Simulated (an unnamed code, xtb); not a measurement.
**Isomers of C3H8GeO3 in order of energy**

7 gas-phase structures of C3H8GeO3, from a drawn sample of its isomers (lower ones may exist). Each was relaxed with GFN2-xTB; where two conformers were screened, the lower at r2SCAN-D4/def2-SVP is listed:

A. `[CH3][GeH]1[O]COC[O]1`, a singlet
B. `C[O][GeH2][O]CC=O`, a singlet
C. `O=C(O)CC[O][GeH3]`, a singlet
D. `CO[C@@H]1C[O][GeH2][O]1`, a singlet
E. `CO[C@@H]1O[CH2][GeH2][O]1`, a singlet
F. `C[O][GeH]1[O]CC[O]1`, a singlet
G. `[GeH3][O]C1OCCO1`, a singlet

**Question.** Which do you expect lowest at r2SCAN-D4/def2-SVP, and how would the others follow?

**Answer.** Calculated order at r2SCAN-D4/def2-SVP: A (0.000), F (0.026), C (0.217), D (0.567), B (0.930), G (1.081), E (1.105) eV. Less than 1 kcal/mol parts A and F; G and E, so the order within those pairs means little. CCSD(T)/def2-SVP + ΔMP2/def2-TZVPP after further relaxation puts F lowest instead.

Energies above the lowest of each column, in eV; the last columns are at PBE0-D3(BJ)/def2-SVP geometries and were run for some of them only (a dash: not run or not comparable):

```json
{"structure": "A", "GFN2-xTB": "0.071", "HF/STO-3G": "0.000", "r2SCAN-D4/def2-SVP": "0.000", "PBE0-D3(BJ)/def2-SVP": "0.009", "CCSD(T)/def2-SVP + ΔMP2/def2-TZVPP": "0.163"}
{"structure": "F", "GFN2-xTB": "0.000", "HF/STO-3G": "0.141", "r2SCAN-D4/def2-SVP": "0.026", "PBE0-D3(BJ)/def2-SVP": "0.000", "CCSD(T)/def2-SVP + ΔMP2/def2-TZVPP": "0.000"}
{"structure": "C", "GFN2-xTB": "0.359", "HF/STO-3G": "1.913", "r2SCAN-D4/def2-SVP": "0.217", "PBE0-D3(BJ)/def2-SVP": "0.183", "CCSD(T)/def2-SVP + ΔMP2/def2-TZVPP": "0.580"}
{"structure": "D", "GFN2-xTB": "0.118", "HF/STO-3G": "0.445", "r2SCAN-D4/def2-SVP": "0.567", "PBE0-D3(BJ)/def2-SVP": "0.571", "CCSD(T)/def2-SVP + ΔMP2/def2-TZVPP": "–"}
{"structure": "B", "GFN2-xTB": "0.993", "HF/STO-3G": "2.330", "r2SCAN-D4/def2-SVP": "0.930", "PBE0-D3(BJ)/def2-SVP": "–", "CCSD(T)/def2-SVP + ΔMP2/def2-TZVPP": "–"}
{"structure": "G", "GFN2-xTB": "0.176", "HF/STO-3G": "0.508", "r2SCAN-D4/def2-SVP": "1.081", "PBE0-D3(BJ)/def2-SVP": "–", "CCSD(T)/def2-SVP + ΔMP2/def2-TZVPP": "–"}
{"structure": "E", "GFN2-xTB": "0.580", "HF/STO-3G": "0.786", "r2SCAN-D4/def2-SVP": "1.105", "PBE0-D3(BJ)/def2-SVP": "–", "CCSD(T)/def2-SVP + ΔMP2/def2-TZVPP": "–"}
```

CCSD(T)/def2-SVP + ΔMP2/def2-TZVPP puts F lowest of those it was run on; HF/STO-3G picks A, r2SCAN-D4/def2-SVP picks A. CCSD(T)/def2-SVP + ΔMP2/def2-TZVPP orders those it was run on as F (0.000), A (0.163), C (0.580) eV. Flexible structures stand in one conformer each, not always the lowest. Frequencies (GFN2-xTB) were run for A, C, F alone. The ΔMP2 step shifts differences by up to 0.403 eV, which makes them less sure. ΔMP2 is the change of the MP2 energy from the smaller to the larger basis.

Over these structures GFN2-xTB departs from r2SCAN-D4/def2-SVP by 0.337 eV on average once a common shift is removed. The r2SCAN-D4/def2-SVP energy: about 2.6 s on a shared host (unnamed code).

Hardware used for the timed runs behind this: 4 threads of Arm Neoverse V1. The machines were shared, and the unnamed code was a development build.
